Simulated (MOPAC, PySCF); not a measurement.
[W(CH3)6], neutral singlet in the gas phase. 

Z-matrix (Å, degrees):
```
W
C 1 2.1307
H 2 1.0997 1 118.07
H 2 1.1042 3 108.57 1 -126.23
H 2 1.1087 3 108.53 4 -116.76
C 1 2.1307 2 95.49 3 78.72
H 6 1.0999 1 117.99 2 174.43
H 6 1.1042 7 108.55 1 -126.34
H 6 1.1086 7 108.51 8 -116.77
C 1 2.1309 2 95.43 3 174.68
H 10 1.0997 1 118.07 2 78.64
H 10 1.1042 11 108.57 1 -126.23
H 10 1.1086 11 108.53 12 -116.76
C 1 2.1935 2 128.63 3 -108.57
H 14 1.0976 1 117.24 2 102.13
H 14 1.1038 15 108.97 1 -125.82
H 14 1.1069 15 108.45 16 -116.97
C 1 2.1938 2 76.27 3 -49.82
H 18 1.0976 1 117.22 2 -171.96
H 18 1.1037 19 108.98 15 -100.42
H 18 1.1068 19 108.45 20 -116.98
C 1 2.1940 2 135.40 3 2.71
H 22 1.0975 1 117.23 2 -88.15
H 22 1.1038 23 108.97 19 -100.34
H 22 1.1068 23 108.46 24 -116.97
```
Charge 0, multiplicity 1.

All levels are single points at this geometry (r2SCAN-D4/def2-SVP); Pople sets use spherical d functions. Orbital energies aren't observables, and empty levels follow the basis.

BP86/6-31G* (LANL2DZ on W) in PySCF gives gap (eV) = 2.86.

Q: Estimate the gap (eV) from each of these levels: TPSSh-D3(BJ)/def2-TZVP in PySCF; B3LYP/6-311+G** (LANL2DZ on W) in PySCF; B3LYP/LANL2DZ in PySCF; M06-2X/6-31G* (LANL2DZ on W) in PySCF; PBE/6-31G* (LANL2DZ on W) in PySCF; SVWN5/6-31G* (LANL2DZ on W) in PySCF; HF/6-31G* (LANL2DZ on W) in PySCF; PM6 in MOPAC.

A: 
```csv
level,gap (eV)
TPSSh-D3(BJ)/def2-TZVP in PySCF,3.87
B3LYP/6-311+G** (LANL2DZ on W) in PySCF,4.46
B3LYP/LANL2DZ in PySCF,4.52
M06-2X/6-31G* (LANL2DZ on W) in PySCF,6.98
PBE/6-31G* (LANL2DZ on W) in PySCF,2.88
SVWN5/6-31G* (LANL2DZ on W) in PySCF,2.79
HF/6-31G* (LANL2DZ on W) in PySCF,11.33
PM6 in MOPAC,8.90
```
